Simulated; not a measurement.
A nudged elastic band was laid between two geometries of CH$_{3}$Cl$_{2}$NSi (8 atoms, charge 0, multiplicity 1).

Theory: UKS PBE-D4/def2-SVP.

| Item | Value |
| --- | --- |
| movable images | 9 |
| climbing image | yes |
| spring | 5.0 eV/Å² |
| optimiser | quadratic models (default) |
| start path | through a guess of the saddle point |
| force threshold | 0.03 eV/Å |
| iteration limit | 60 |
| end points | relaxed |

Initial state:

```xyz
8
Properties=species:S:1:pos:R:3
Si -1.008 -0.407 0.662
N 0.249 0.752 0.205
C 1.153 0.641 -0.644
Cl 1.439 -0.781 -1.689
Cl 2.330 1.892 -0.973
H -1.807 0.205 1.770
H -1.894 -0.675 -0.522
H -0.369 -1.684 1.134
```

Final state:

```xyz
8
Properties=species:S:1:pos:R:3
Si -1.185 -1.093 0.616
N 0.222 0.134 0.379
C 1.057 0.364 -0.604
Cl 0.774 -0.323 -2.143
Cl 2.537 1.227 -0.378
H -1.943 -0.131 1.534
H -1.883 -0.825 -0.715
H 0.514 0.588 1.256
```

Which bonds break or form, and what moves?

Bonds broken: Si1–H8. Bonds formed: N2–H8.

Give the energies along the band, and the barrier.

It converged. The highest image is number 7 of 0 to 10, 2.49 eV above the first end and 1.19 eV above the last; the last end lies 1.31 eV above the first. The profile has 2 maxima (images 3, 7) with wells between them (image 4): this band takes more than one step, which may be the mechanism or a detour left from its start path. Neighbouring images differ by up to 1.4 eV, so the band resolves the path poorly. A vibrational analysis at the climbing image gives one clearly imaginary mode, 1314i cm⁻¹: a first-order saddle point. The orbitals stay closed-shell, which can raise the energy where a bond breaks towards radicals; this wasn't checked here.

```
image  path coordinate (Å)  energy (eV)  Si1–H8 (Å)  N2–H8 (Å)
    0                 0.00         0.00        1.50       2.68
    1                 0.62         0.00        1.50       2.65
    2                 1.24         0.00        1.50       2.62
    3                 1.86         0.03        1.50       2.67
    4                 2.48         0.01        1.50       2.59
    5                 3.10         0.19        1.50       2.41
    6                 3.72         1.11        1.52       1.91
    7                 4.34         2.49        1.72       1.28
    8                 4.84         1.87        2.09       1.05
    9                 5.33         1.37        2.39       1.03
   10                 5.83         1.31        2.47       1.03
```

What is the geometry of the highest image?


```xyz
8
Properties=species:S:1:pos:R:3:forces:R:3
Si -1.149 -0.705 0.727 0.00 0.00 0.00
N 0.205 0.428 0.285 0.00 0.00 0.00
C 1.070 0.530 -0.655 0.00 0.00 0.00
Cl 0.848 -0.168 -2.245 0.00 0.00 0.00
Cl 2.622 1.275 -0.420 0.00 0.00 0.00
H -2.112 0.206 1.442 0.00 0.00 0.00
H -1.812 -1.309 -0.496 0.00 0.00 0.00
H 0.422 -0.314 1.306 0.00 0.00 0.00
```

The run took 11 min on 2 threads of Arm Neoverse V1, on a shared host, peak memory 0.23 GiB.
